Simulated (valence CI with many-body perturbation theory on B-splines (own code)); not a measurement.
Results of a calculation; reference values are marked as such.
# Hyperfine factors and g values of Ra37+

Method: valence CI with perturbative core correlation (CI+MBPT): five valence electrons over a frozen Dirac-Fock core [Kr] 4d10, a basis of 7 s, 7 p, 7 d, 7 f, 4 g, 2 h functions for each j, with the one-electron correlation potential Σ1 (screened to all orders), the two-electron term Σ2, the three-electron term Σ3, Breit, model QED; selected single and double excitations, second order for the rest (own B-spline code, finite nucleus).

The last digits are not significant, and no measured levels were compared; by estimate large intervals hold to a few tenths of a per cent, small ones and those within an open d or f shell to about a per cent. Core correlation moves these levels by up to 8000 cm⁻¹, and in measured spectra 5 to 20 % of such shifts remained as error; rates that hang on mixing are uncertain with them. Among the levels kept, up to 630 cm⁻¹ of a level comes from second order outside the variational space, and about a tenth of that is noise between levels of different J, which matters for small intervals. Only levels of the ground parity were solved; by the run's estimate the other parity begins above the list, which can be wrong where configurations are misplaced.

A/g_I is the dipole constant over the nuclear g factor μ/I (μ in nuclear magnetons, uniformly magnetised nucleus), B/Q the quadrupole constant per barn. Both hold the static response of the core; the bare values leave it out. Large factors of s and p1/2 electrons are usually good to 5 to 10 %; those of open d and f shells near neutrality can be off by tens of per cent, and small factors of p3/2, d and f electrons come from cancelling terms and can be off by a factor of two or in sign, in half-filled shells by more. B is blank for J = 1/2, where it vanishes, and for nearly pure S terms. Energies count from the lowest level.

Levels are named by their leading jj configuration (3d3/2^4 stands for four electrons in 3d with j = 3/2), which in mixed levels can hold well under half, so a name can repeat and another be missing. Letters in brackets count levels of one name in rising energy.

| Level | E (eV) | g | A/g_I (MHz) | A/g_I bare | B/Q (MHz/b) | B/Q bare |
| --- | --- | --- | --- | --- | --- | --- |
| (4f5/2^5) J=5/2 | 0.000 | 0.647 | 10800 | 10000 | -9420 | -8600 |
| (4f5/2^4 4f7/2) J=7/2 [a] | 6.857 | 0.928 | 7270 | 7190 | -7900 | -7220 |
| (4f5/2^4 4f7/2) J=5/2 | 8.315 | 0.940 | 7970 | 8030 | -5290 | -4760 |
| (4f5/2^4 4f7/2) J=3/2 [a] | 8.978 | 0.870 | 9440 | 9400 | -2460 | -2180 |
| (4f5/2^4 4f7/2) J=1/2 | 10.045 | -0.278 | 24100 | 21300 |  |  |
| (4f5/2^4 4f7/2) J=9/2 [a] | 10.710 | 1.032 | 6470 | 6720 | -6040 | -5540 |
| (4f5/2^4 4f7/2) J=15/2 | 11.819 | 1.007 | 7070 | 7290 | 1600 | 1250 |
| (4f5/2^4 4f7/2) J=11/2 [a] | 12.468 | 1.053 | 6540 | 6870 | -3540 | -3290 |
| (4f5/2^4 4f7/2) J=7/2 [b] | 12.941 | 1.186 | 4790 | 5440 | -163 | -191 |
| (4f5/2^4 4f7/2) J=13/2 | 13.233 | 1.042 | 6740 | 7050 | -2490 | -2390 |
| (4f5/2^4 4f7/2) J=9/2 [b] | 15.314 | 1.190 | 4920 | 5610 | 5240 | 4680 |
| (4f5/2^3 4f7/2^2) J=5/2 [a] | 16.968 | 1.280 | 3710 | 4600 | -1200 | -1150 |
| (4f5/2^4 4f7/2) J=11/2 [b] | 17.619 | 1.202 | 4930 | 5650 | 8020 | 7170 |
| (4f5/2^3 4f7/2^2) J=9/2 [a] | 18.372 | 0.975 | 6520 | 6550 | -4760 | -4350 |
| (4f5/2^3 4f7/2^2) J=5/2 [b] | 18.480 | 1.013 | 7250 | 7510 | -6830 | -6180 |
| (4f5/2^3 4f7/2^2) J=15/2 [a] | 18.858 | 1.084 | 6030 | 6430 | -2610 | -2520 |
| (4f5/2^3 4f7/2^2) J=3/2 [a] | 19.048 | 0.746 | 9720 | 9220 | 437 | 351 |
| (4f5/2^3 4f7/2^2) J=11/2 [a] | 19.315 | 1.035 | 6210 | 6440 | -2310 | -2140 |
| (4f5/2^3 4f7/2^2) J=13/2 [a] | 19.531 | 1.040 | 6290 | 6540 | -3670 | -3400 |
| (4f5/2^4 4f7/2) J=3/2 [b] | 20.094 | 1.713 | -2100 | -179 | 3050 | 2710 |
| (4f5/2^3 4f7/2^2) J=1/2 | 20.416 | 0.321 | 20100 | 19100 |  |  |
| (4f5/2^3 4f7/2^2) J=17/2 [a] | 20.925 | 1.014 | 6640 | 6840 | 6570 | 5860 |
| (4f5/2^3 4f7/2^2) J=7/2 [a] | 21.049 | 0.967 | 6690 | 6710 | -1090 | -1040 |
| (4f5/2^3 4f7/2^2) J=7/2 [b] | 21.825 | 0.988 | 7150 | 7300 | -418 | -320 |
| (4f5/2^3 4f7/2^2) J=9/2 [b] | 22.953 | 1.033 | 6090 | 6300 | 5310 | 4760 |
| (4f5/2^3 4f7/2^2) J=15/2 [b] | 23.129 | 1.000 | 6840 | 7010 | 712 | 631 |
| (4f5/2^3 4f7/2^2) J=9/2 [c] | 23.165 | 1.037 | 6490 | 6750 | -888 | -831 |
| (4f5/2^3 4f7/2^2) J=19/2 | 23.451 | 1.041 | 6480 | 6760 | 9140 | 8170 |
| (4f5/2^3 4f7/2^2) J=5/2 [c] | 23.847 | 1.037 | 5900 | 6090 | 2050 | 1870 |
| (4f5/2^3 4f7/2^2) J=11/2 [b] | 23.923 | 1.080 | 6050 | 6430 | 745 | 639 |
| (4f5/2^3 4f7/2^2) J=21/2 | 24.007 | 1.049 | 6500 | 6820 | 12100 | 10800 |
| (4f5/2^3 4f7/2^2) J=13/2 [b] | 24.375 | 0.970 | 7270 | 7370 | -3470 | -3090 |
| (4f5/2^3 4f7/2^2) J=17/2 [b] | 24.414 | 1.007 | 7000 | 7210 | -284 | -256 |
| (4f5/2^3 4f7/2^2) J=3/2 [b] | 24.680 | 1.334 | -445 | 178 | 5290 | 4780 |
| (4f5/2^3 4f7/2^2) J=13/2 [c] | 24.891 | 1.064 | 6390 | 6760 | 2330 | 2040 |
| (4f5/2^3 4f7/2^2) J=5/2 [d] | 25.029 | 0.906 | 8470 | 8460 | 3660 | 3280 |
| (4f5/2^3 4f7/2^2) J=7/2 [c] | 25.178 | 1.388 | 2340 | 3490 | 4620 | 4120 |
| (4f5/2^3 4f7/2^2) J=9/2 [d] | 25.933 | 1.085 | 6000 | 6400 | 1130 | 1020 |
| (4f5/2^3 4f7/2^2) J=11/2 [c] | 26.179 | 1.043 | 6190 | 6450 | 8990 | 8070 |
| (4f5/2^3 4f7/2^2) J=15/2 [c] | 26.700 | 1.098 | 5720 | 6130 | 2920 | 2540 |

Run time: the run behind this took 18 min of wall time on one thread of Intel Xeon Platinum 8259CL (Skylake/Cascade Lake). The host was shared with other jobs.
